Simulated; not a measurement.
The gradient vanishes at this geometry of H4Pt (point group D2d), reached from a distorted tetrahedral start meant as PtH4. On the way the hydrogens paired up into two stretched, side-on H2 ligands, giving Pt(H2)2.

```xyz
5

Pt     0.0001    -0.0001     0.0000
H     -0.5247    -0.8585     1.3212
H      1.0557     0.8629    -0.9480
H      0.2659     1.3296    -0.9586
H     -0.7970    -1.3341     0.5855
```
Charge 0, spin multiplicity 1.

Task: Minimum or saddle, according to PBE0/def2-TZVP with def2 ECPs, unrestricted as run?

Result: Minimum. Modes (cm⁻¹): 388, 389, 853, 876, 1400, 1986, 1986, 2525, 2624. No other multiplicity that converged ends lower. At this point <S²> = 0.00. Spin–orbit coupling is left out, which matters for heavy atoms.
